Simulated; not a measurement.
Compare A (`CN[SiH](F)Br`) with its isomer B (`N[SiH](Br)CF`).

Program: an electronic-structure code. Geometries: PBE0-D4/def2-TZVP. ΔE: electronic, gas phase. CCSD(T)/CBS adds triple-zeta CCSD(T) − MP2 to the extrapolated MP2 energy (def2 sets, frozen cores). DFT in def2-TZVPP. B3LYP here is the variant with VWN-RPA as its local correlation; programs differ in this. For Br outer-core shells are correlated without core-valence functions, which leaves a few kJ/mol of doubt a bond. Scalar relativity is left out up to krypton. Each species was taken in one conformer, which may not be the lowest.

A:

```xyz
10

C     0.041    1.193   -0.780
N    -0.049    0.455    0.463
Si    0.035   -1.210    0.683
F     1.482   -1.829    0.422
Br   -1.263   -2.250   -0.777
H    -0.752    1.942   -0.853
H     1.007    1.695   -0.896
H    -0.081    0.509   -1.621
H    -0.070    1.028    1.291
H    -0.351   -1.533    2.067
```

B:

```xyz
10

N    -0.691   -0.938    1.114
Si   -0.654    0.257   -0.094
Br   -1.592   -0.334   -2.041
C     1.165    0.638   -0.424
F     1.872   -0.557   -0.534
H    -1.564   -1.240    1.515
H    -0.036   -1.702    1.046
H    -1.397    1.457    0.351
H     1.591    1.207    0.410
H     1.308    1.211   -1.344
```

Which is lower in electronic energy at CCSD(T)/CBS, and by how much? (Best estimate.)

Computed: A, by 181.1 kJ/mol.

Give E(B) − E(A) in kJ/mol with B3LYP, CCSD/def2-TZVPP, HF/def2-TZVPP, PBE-D4, ωB97M-V, B2PLYP, B3LYP-D4. (An estimate is asked.)

Computed: B3LYP 172.6, CCSD/def2-TZVPP 180.6, HF/def2-TZVPP 184.4, PBE-D4 162.9, ωB97M-V 173.9, B2PLYP 178.5, B3LYP-D4 173.1. None reverses the order clearly.

Largest T1 diagnostic: 0.009.

From PBE to PBE0 (25 % exact exchange), in def2-TZVPP and without D4, E(B) − E(A) moves by +7.0 kJ/mol.

Wall-clock times of runs on species here (10 atoms): PBE-D4/def2-TZVPP single point (2 runs), 2.5 to 3.1 s each; PBE0-D4/def2-TZVPP single point (2 runs), 3.2 to 4.1 s each; B3LYP-D4/def2-TZVPP single point (2 runs), 5.5 to 6 s each; wB97M-V/def2-TZVPP single point (2 runs), 12 to 15 s each; PBE0-D4/def2-TZVP relaxation (2 runs), 30 s to 2.3 min each; CCSD(T)/def2-TZVPP single point (2 runs), 4 to 4.9 min each. They ran on 4 threads of Arm Neoverse V1 or Arm Neoverse V2. The hosts were shared, so the times are rough. The program was a development build.
